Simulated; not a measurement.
Reactions of `N[SiH](F)Cl`.

Program: an electronic-structure code. Geometries: PBE0-D4/def2-TZVP. ΔE: electronic, gas phase. CBS: MP2 limit from def2 TZ/QZ plus the TZ coupled-cluster correction, frozen cores. This one scheme is used for every species, atoms too. Functionals use def2-TZVPP. B3LYP here is the variant with VWN-RPA as its local correlation; programs differ in this. No spin–orbit coupling; open shells (•) take unrestricted orbitals. Spin–orbit coupling would lower the free atoms: a little for Cl, F, Si. For Br, Se outer-core shells are correlated without core-valence functions, so the limit isn't a true one: a few kJ/mol of doubt a bond, and 10 to 20 or more in all where bonds break to atoms. Scalar relativity is left out up to krypton. Each species was taken in one conformer, which may not be the lowest.

| reaction | CCSD(T)/CBS(def2) (kJ/mol) |
| --- | --- |
| `N[SiH](F)Cl` + `[SiH3]`• → `[NH][SiH](F)Cl`• + SiH₄ | 105 |
| `N[SiH](F)Cl` + CH₃SH → `CS[SiH](N)F` + HCl | 39 |
| `N[SiH](F)Cl` → Cl• + F• + 3 H• + N• + Si• | 2524 |
| `N[SiH](F)Cl` + `N[SiH](O)O` → `N[Si@H](Cl)O[Si@@H](N)O` + H–F | 18 |
| `N[SiH](F)Cl` + `C[SeH]` → `C[Se][SiH](F)Cl` + NH₃ | 7 |
| `N[SiH](F)Cl` + HCl → `F[SiH](Cl)Cl` + NH₃ | ? |
| `N[SiH](F)Cl` + H• → `[NH][SiH](F)Cl`• + H₂ | ? |
| `N[SiH](F)Cl` + H₂S → `N[SiH](F)S` + HCl | 40 |
| `N[SiH](F)Cl` + HBr → `N[SiH](F)Br` + HCl | 5 |
| `N[SiH](F)Cl` + `[CH3]`• → `N[Si](F)Cl`• + CH₄ | ? |

Task: Fill in the missing values. (Best estimate.)

Result: the program gave: `N[SiH](F)Cl` + HCl → `F[SiH](Cl)Cl` + NH₃: -27.5 kJ/mol; `N[SiH](F)Cl` + H• → `[NH][SiH](F)Cl`• + H₂: +51.8 kJ/mol; `N[SiH](F)Cl` + `[CH3]`• → `N[Si](F)Cl`• + CH₄: -47.6 kJ/mol.

Largest T1 diagnostic: 0.015, for `[SiH3]`•.

Wall-clock times of runs on species here (2 to 14 atoms): PBE0-D4/def2-TZVPP single point (22 runs), 0.05 to 7.5 s each on 2 to 4 threads, plus one NVIDIA H100 GPU for one of the runs; PBE0-D4/def2-TZVP vibrational analysis (20 runs), 0.15 s to 5.1 min each on 2 to 4 threads. They ran on various AMD EPYC, Arm Neoverse and Intel Xeon processors (where recorded). Some hosts and some GPUs were shared, and the program was a development build.
